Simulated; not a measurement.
Start from `B[SiH](C)N=C` and change one atom or group to get `B[SiH](C)S`.

PBE0-D4/def2-TZVP geometries, multiplicity 1. Each molecule was computed in one conformer, which needn't be the lowest.

```json
{"property": "LUMO energy (ωB97M-V/def2-TZVPP) / eV", "`B[SiH](C)N=C`": "-0.35"}
{"property": "LUMO energy (B3LYP/def2-TZVPP) / eV", "`B[SiH](C)N=C`": "-2.51"}
{"property": "LUMO energy (PBE0/def2-TZVPP) / eV", "`B[SiH](C)N=C`": "-2.30"}
{"property": "LUMO energy (PBE/def2-TZVPP) / eV", "`B[SiH](C)N=C`": "-3.33"}
{"property": "size of the dipole moment (B3LYP/def2-TZVPP) / D", "`B[SiH](C)N=C`": "0.86"}
{"property": "HOMO–LUMO gap (B3LYP/def2-TZVPP) / eV", "`B[SiH](C)N=C`": "4.25"}
```

Task: Give the same properties after the change, and the shifts. (Estimate.)

Result: the program gave:
```tsv
property	`B[SiH](C)S`	shift
LUMO energy (ωB97M-V/def2-TZVPP) / eV	-0.54	-0.19
LUMO energy (B3LYP/def2-TZVPP) / eV	-2.69	-0.18
LUMO energy (PBE0/def2-TZVPP) / eV	-2.49	-0.19
LUMO energy (PBE/def2-TZVPP) / eV	-3.50	-0.17
size of the dipole moment (B3LYP/def2-TZVPP) / D	1.58	0.72
HOMO–LUMO gap (B3LYP/def2-TZVPP) / eV	4.29	0.04
```

With PBE0 the HOMO falls by 0.27 eV and the LUMO falls by 0.19 eV, so the gap widens by about 0.08 eV. PBE moves the HOMO by -0.44 eV and ωB97M-V by -0.12 eV. Dipoles are sizes alone; their direction can turn.

B3LYP here is the variant with VWN-RPA as its local correlation; programs differ in this.

Wall times of runs on species here (11 to 13 atoms): PBE0-D4/def2-TZVPP single point (2 runs), 2.6 to 8.5 s each on 2 to 4 threads; wB97M-V/def2-TZVPP single point (2 runs), 11 to 31 s each on 2 to 4 threads; PBE0-D4/def2-TZVP relaxation (2 runs), 77 s to 1.8 min each on 2 to 4 threads; PBE0-D4/def2-TZVP vibrational analysis, 5.8 min on 2 threads. They ran on Arm Neoverse N1 or Arm Neoverse V2. The hosts were shared, and the program was a development build.
